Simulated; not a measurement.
Born–Oppenheimer molecular dynamics of C2H9AlClN (14 atoms, charge 0, multiplicity 1). It starts from a rough guess of a transition structure, not a stationary point.

Method: UKS B3LYP/STO-3G.

| Quantity | Value |
| --- | --- |
| ensemble | NVE (velocity Verlet) |
| time step | 0.5 fs |
| steps asked | 150 |
| starting velocities drawn for | 300 K |
| seed | 511697 |

Frames 0.5 fs apart, positions in Å.

Velocities at 55.0 fs (Å/ps):

```
Al -5.88 13.63 5.57
C -5.28 -14.27 13.29
C 7.31 0.80 -6.02
Cl 2.07 0.39 -5.04
H 14.12 -16.31 -28.91
N -5.73 -13.75 3.78
H 27.80 -10.69 -53.02
H 4.59 19.24 -26.44
H 13.74 31.44 36.93
H 1.52 -1.91 -21.22
H -4.11 9.32 -0.46
H -4.07 0.95 -25.09
H 11.23 -43.26 -22.10
H 75.23 -15.87 29.29
```

```xyz
14
Properties=species:S:1:pos:R:3 time_fs=55.0 energy_less_start_eV=-1.421 T=1216
Al 0.281 -0.342 0.458
C -0.252 1.450 1.518
C -1.153 -1.501 -0.296
Cl 1.605 -1.685 1.265
H 0.903 0.713 -1.871
N 1.297 -0.246 -1.568
H -0.931 2.238 1.041
H 0.603 2.008 1.980
H -0.722 0.991 2.411
H -0.772 -2.360 -0.832
H -1.976 -1.863 0.314
H -1.671 -0.788 -0.995
H 2.305 -0.166 -1.573
H 1.022 -0.945 -2.197
14
Properties=species:S:1:pos:R:3 time_fs=55.5 energy_less_start_eV=-1.409 T=1210
Al 0.278 -0.336 0.461
C -0.255 1.443 1.524
C -1.150 -1.500 -0.299
Cl 1.607 -1.685 1.263
H 0.911 0.703 -1.886
N 1.294 -0.252 -1.565
H -0.916 2.231 1.015
H 0.605 2.017 1.966
H -0.716 1.007 2.429
H -0.770 -2.361 -0.844
H -1.978 -1.859 0.315
H -1.673 -0.789 -1.008
H 2.313 -0.188 -1.585
H 1.058 -0.956 -2.186
14
Properties=species:S:1:pos:R:3 time_fs=56.0 energy_less_start_eV=-1.451 T=1237
Al 0.275 -0.329 0.464
C -0.257 1.435 1.530
C -1.146 -1.499 -0.302
Cl 1.608 -1.685 1.260
H 0.920 0.690 -1.902
N 1.291 -0.258 -1.562
H -0.900 2.220 0.991
H 0.606 2.025 1.950
H -0.711 1.024 2.446
H -0.769 -2.363 -0.856
H -1.980 -1.854 0.317
H -1.673 -0.793 -1.020
H 2.325 -0.208 -1.595
H 1.091 -0.975 -2.182
14
Properties=species:S:1:pos:R:3 time_fs=56.5 energy_less_start_eV=-1.539 T=1291
Al 0.272 -0.322 0.466
C -0.259 1.428 1.536
C -1.143 -1.497 -0.305
Cl 1.609 -1.685 1.258
H 0.930 0.674 -1.919
N 1.287 -0.262 -1.558
H -0.882 2.205 0.969
H 0.606 2.031 1.932
H -0.708 1.042 2.463
H -0.767 -2.365 -0.869
H -1.980 -1.850 0.321
H -1.673 -0.799 -1.032
H 2.338 -0.229 -1.605
H 1.118 -1.003 -2.185
14
Properties=species:S:1:pos:R:3 time_fs=57.0 energy_less_start_eV=-1.622 T=1343
Al 0.268 -0.315 0.469
C -0.260 1.420 1.542
C -1.139 -1.495 -0.309
Cl 1.610 -1.685 1.256
H 0.941 0.656 -1.938
N 1.284 -0.266 -1.554
H -0.864 2.186 0.950
H 0.606 2.036 1.913
H -0.708 1.060 2.478
H -0.765 -2.366 -0.881
H -1.980 -1.846 0.326
H -1.671 -0.808 -1.044
H 2.351 -0.247 -1.613
H 1.141 -1.036 -2.195
14
Properties=species:S:1:pos:R:3 time_fs=57.5 energy_less_start_eV=-1.657 T=1365
Al 0.264 -0.307 0.471
C -0.262 1.412 1.547
C -1.136 -1.492 -0.312
Cl 1.612 -1.684 1.254
H 0.953 0.637 -1.958
N 1.281 -0.270 -1.548
H -0.846 2.164 0.933
H 0.605 2.039 1.892
H -0.709 1.079 2.493
H -0.763 -2.366 -0.893
H -1.977 -1.841 0.331
H -1.669 -0.820 -1.055
H 2.363 -0.265 -1.620
H 1.161 -1.073 -2.208
14
Properties=species:S:1:pos:R:3 time_fs=58.0 energy_less_start_eV=-1.634 T=1351
Al 0.260 -0.300 0.474
C -0.262 1.404 1.552
C -1.133 -1.489 -0.316
Cl 1.613 -1.684 1.251
H 0.965 0.617 -1.982
N 1.279 -0.274 -1.543
H -0.828 2.139 0.918
H 0.604 2.040 1.871
H -0.713 1.098 2.507
H -0.761 -2.365 -0.904
H -1.973 -1.836 0.336
H -1.665 -0.833 -1.065
H 2.373 -0.280 -1.625
H 1.177 -1.110 -2.221
14
Properties=species:S:1:pos:R:3 time_fs=58.5 energy_less_start_eV=-1.573 T=1313
Al 0.256 -0.293 0.476
C -0.262 1.397 1.556
C -1.131 -1.485 -0.320
Cl 1.615 -1.684 1.249
H 0.976 0.599 -2.008
N 1.276 -0.278 -1.537
H -0.811 2.111 0.906
H 0.602 2.039 1.848
H -0.718 1.118 2.520
H -0.759 -2.363 -0.913
H -1.966 -1.831 0.341
H -1.661 -0.849 -1.074
H 2.379 -0.292 -1.627
H 1.189 -1.145 -2.233
14
Properties=species:S:1:pos:R:3 time_fs=59.0 energy_less_start_eV=-1.506 T=1271
Al 0.252 -0.286 0.478
C -0.262 1.389 1.560
C -1.128 -1.482 -0.324
Cl 1.617 -1.684 1.247
H 0.988 0.581 -2.037
N 1.275 -0.282 -1.531
H -0.796 2.082 0.895
H 0.600 2.036 1.826
H -0.725 1.138 2.532
H -0.757 -2.359 -0.920
H -1.958 -1.826 0.345
H -1.656 -0.865 -1.083
H 2.381 -0.303 -1.627
H 1.198 -1.174 -2.242
14
Properties=species:S:1:pos:R:3 time_fs=59.5 energy_less_start_eV=-1.456 T=1239
Al 0.248 -0.280 0.481
C -0.261 1.381 1.564
C -1.126 -1.478 -0.328
Cl 1.618 -1.684 1.245
H 0.998 0.564 -2.070
N 1.273 -0.287 -1.526
H -0.784 2.052 0.885
H 0.599 2.032 1.804
H -0.733 1.158 2.542
H -0.755 -2.354 -0.925
H -1.947 -1.821 0.349
H -1.652 -0.882 -1.091
H 2.379 -0.311 -1.625
H 1.204 -1.198 -2.246
14
Properties=species:S:1:pos:R:3 time_fs=60.0 energy_less_start_eV=-1.436 T=1227
Al 0.243 -0.273 0.483
C -0.260 1.372 1.568
C -1.123 -1.474 -0.332
Cl 1.620 -1.684 1.243
H 1.009 0.548 -2.104
N 1.272 -0.292 -1.520
H -0.775 2.022 0.877
H 0.599 2.026 1.782
H -0.743 1.179 2.550
H -0.754 -2.347 -0.928
H -1.935 -1.816 0.353
H -1.648 -0.899 -1.100
H 2.373 -0.317 -1.620
H 1.206 -1.215 -2.245
14
Properties=species:S:1:pos:R:3 time_fs=60.5 energy_less_start_eV=-1.449 T=1235
Al 0.239 -0.266 0.485
C -0.258 1.364 1.571
C -1.121 -1.469 -0.336
Cl 1.622 -1.684 1.241
H 1.019 0.532 -2.140
N 1.272 -0.298 -1.515
H -0.771 1.992 0.868
H 0.600 2.018 1.761
H -0.753 1.199 2.555
H -0.752 -2.340 -0.928
H -1.920 -1.811 0.355
H -1.645 -0.915 -1.109
H 2.364 -0.320 -1.612
H 1.206 -1.224 -2.237
```

Of the whole run (75 fs, mean temperature of the second half 1195 K): The conserved energy stayed within 0.46 meV per atom of its start (net change 0.018 meV per atom), so the integration is sound. The system heated up, since it started high on the potential surface and ran downhill. A run of 0.075 ps of so small a system gives no equilibrium averages. The orbitals stay closed-shell, which can raise the energy where a bond breaks towards radicals; this wasn't checked here. Limits of this set-up: minimal basis.

Run time: 9.7 min on 1 CPU thread of a shared host.
